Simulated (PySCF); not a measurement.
Isomers of C5H6F4Si.

All values: PBE0/pcSseg-1 (PySCF) at GFN2-xTB geometries, gas phase, one conformer each.

(1) Rank by dipole moment, highest first.
A. `[F:1][C:2]([F:3])=[C:4]([F:5])[C@@H:6]1[CH2:7][C@@H:8]([F:9])[SiH2:10]1` with C2–C4–C6–C7 -130°
B. `F[C@@H]1C=CC[Si@H]1C(F)(F)F`
C. `F[C@@H]1C=CC[Si@@H]1C(F)(F)F`
D. `F/C=C1/C[C@@H](C(F)(F)F)[SiH2]1`
E. `[F:1][CH2:2][C@@H:3]1[SiH2:4][C@H:5]1[C:6]([F:7])=[C:8]([F:9])[F:10]` with F1–C2–C3–Si4 -70°, Si4–C5–C6–F7 -137°
F. `F[C@H]1[SiH2]CC=C1C(F)(F)F`

(2) Rank by the lowest IAO charge on any atom, lowest value first.
A. `[F:1][C:2]([F:3])=[C:4]([F:5])[C@@H:6]1[CH2:7][C@@H:8]([F:9])[SiH2:10]1` with C2–C4–C6–C7 -130°
B. `[F:1][C@@H:2]([C:3]#[C:4][SiH3:5])[CH2:6][C:7]([F:8])([F:9])[F:10]` with F1–C2–C6–C7 167°
C. `[CH2:1]=[CH:2][Si@@H:3]1[CH2:4][C@@:5]1([F:6])[C:7]([F:8])([F:9])[F:10]` with C1–C2–Si3–C4 -148°
D. `F/C=C1\C[C@H](C(F)(F)F)[SiH2]1`
E. `[F:1][CH2:2][C@@H:3]1[SiH2:4][C@@H:5]1[C:6]([F:7])=[C:8]([F:9])[F:10]` with F1–C2–C3–Si4 -97°, Si4–C5–C6–F7 -28°

(3) Rank by HOMO energy, highest first.
A. `[F:1][C@@H:2]1[CH:3]=[C:4]([C:5]([F:6])([F:7])[F:8])[CH2:9][SiH2:10]1` with F1–C2–C3–C4 -132°, C3–C4–C9–Si10 8°, C4–C9–Si10–C2 -10°, F1–C2–Si10–C9 131°
B. `[F:1][C@@H:2]([C:3]#[C:4][SiH3:5])[CH2:6][C:7]([F:8])([F:9])[F:10]` with F1–C2–C6–C7 167°
C. `[F:1][C:2]([F:3])=[C:4]([F:5])[C@@H:6]1[CH2:7][C@@H:8]([F:9])[SiH2:10]1` with C2–C4–C6–C7 -130°
D. `C1[C@@H](F)[Si@@H](CC=1)C(F)(F)F`
E. `[CH2:1]=[CH:2][Si@@H:3]1[CH2:4][C@:5]1([F:6])[C:7]([F:8])([F:9])[F:10]` with C1–C2–Si3–C4 -156°
F. `[F:1][CH2:2][C@@H:3]1[SiH2:4][C@H:5]1[C:6]([F:7])=[C:8]([F:9])[F:10]` with F1–C2–C3–Si4 -70°, Si4–C5–C6–F7 -137°

Results:

(1) F (4.18 D), C (3.98 D), B (2.53 D), D (2.18 D), E (1.44 D), A (0.84 D).

(2) C (-0.550 e), D (-0.426 e), A (-0.393 e), E (-0.377 e), B (-0.318 e).

(3) F (-6.63 eV), C (-7.01 eV), E (-7.36 eV), D (-7.98 eV), A (-8.12 eV), B (-8.28 eV).

All values together:

```tsv
SMILES	μ (D)	HOMO (eV)	LUMO (eV)	lowest IAO charge (e)	highest IAO charge (e)	lowest Hirshfeld charge (e)	highest Hirshfeld charge (e)
F/C=C1/C[C@@H](C(F)(F)F)[SiH2]1	2.18	-7.59	-0.75	-0.426 (C)	+0.804 (C)	-0.140 (C)	+0.350 (Si)
C=C[Si@@H]1C[C@]1(F)C(F)(F)F	3.87	-7.36	-1.21	-0.550 (C)	+0.811 (Si)	-0.181 (C)	+0.339 (Si)
F[C@@H]1C=CC[Si@@H]1C(F)(F)F	3.98	-7.90	-0.39	-0.552 (C)	+0.854 (Si)	-0.158 (C)	+0.360 (Si)
F[C@@H](C#C[SiH3])CC(F)(F)F	0.80	-8.28	-0.54	-0.318 (C)	+0.810 (C)	-0.147 (C)	+0.350 (Si)
FC[C@@H]1[SiH2][C@H]1C(F)=C(F)F	1.44	-6.63	-0.56	-0.376 (C)	+0.646 (Si)	-0.130 (F)	+0.318 (Si)
C=C[Si@@H]1C[C@@]1(F)C(F)(F)F	3.96	-7.37	-1.16	-0.550 (C)	+0.810 (Si)	-0.181 (C)	+0.337 (Si)
F[C@@H]1C=CC[Si@H]1C(F)(F)F	2.53	-7.98	-0.37	-0.553 (C)	+0.862 (Si)	-0.157 (C)	+0.362 (Si)
FC[C@@H]1[SiH2][C@@H]1C(F)=C(F)F	1.98	-6.73	-0.50	-0.377 (C)	+0.640 (Si)	-0.128 (F/C)	+0.319 (Si)
F[C@@H]1C=C(C(F)(F)F)C[SiH2]1	2.53	-8.12	-0.86	-0.554 (C)	+0.802 (C)	-0.166 (C)	+0.363 (Si)
FC(F)=C(F)[C@@H]1C[C@@H](F)[SiH2]1	0.84	-7.01	-0.37	-0.393 (C)	+0.723 (Si)	-0.129 (F)	+0.351 (Si)
F[C@H]1[SiH2]CC=C1C(F)(F)F	4.18	-8.30	-0.87	-0.551 (C)	+0.803 (C)	-0.155 (C)	+0.360 (Si)
F/C=C1\C[C@H](C(F)(F)F)[SiH2]1	2.75	-7.64	-0.66	-0.426 (C)	+0.804 (C)	-0.140 (C)	+0.350 (Si)
```

Conformers: `[CH2:1]=[CH:2][Si@@H:3]1[CH2:4][C@:5]1([F:6])[C:7]([F:8])([F:9])[F:10]` with C1–C2–Si3–C4 -156°; `[F:1][C@@H:2]([C:3]#[C:4][SiH3:5])[CH2:6][C:7]([F:8])([F:9])[F:10]` with F1–C2–C6–C7 167°; `[F:1][CH2:2][C@@H:3]1[SiH2:4][C@H:5]1[C:6]([F:7])=[C:8]([F:9])[F:10]` with F1–C2–C3–Si4 -70°, Si4–C5–C6–F7 -137°; `[CH2:1]=[CH:2][Si@@H:3]1[CH2:4][C@@:5]1([F:6])[C:7]([F:8])([F:9])[F:10]` with C1–C2–Si3–C4 -148°; `[F:1][CH2:2][C@@H:3]1[SiH2:4][C@@H:5]1[C:6]([F:7])=[C:8]([F:9])[F:10]` with F1–C2–C3–Si4 -97°, Si4–C5–C6–F7 -28°; `[F:1][C@@H:2]1[CH:3]=[C:4]([C:5]([F:6])([F:7])[F:8])[CH2:9][SiH2:10]1` with F1–C2–C3–C4 -132°, C3–C4–C9–Si10 8°, C4–C9–Si10–C2 -10°, F1–C2–Si10–C9 131°; `[F:1][C:2]([F:3])=[C:4]([F:5])[C@@H:6]1[CH2:7][C@@H:8]([F:9])[SiH2:10]1` with C2–C4–C6–C7 -130°.

Run times: 12 timed runs behind this (PBE0/pcSseg-1 NMR shielding; inputs of 16 atoms) needed 67 to 85 s of wall time each (median 71 s), on one thread of Arm Neoverse N1. The hosts were shared with other jobs, which can slow a run.
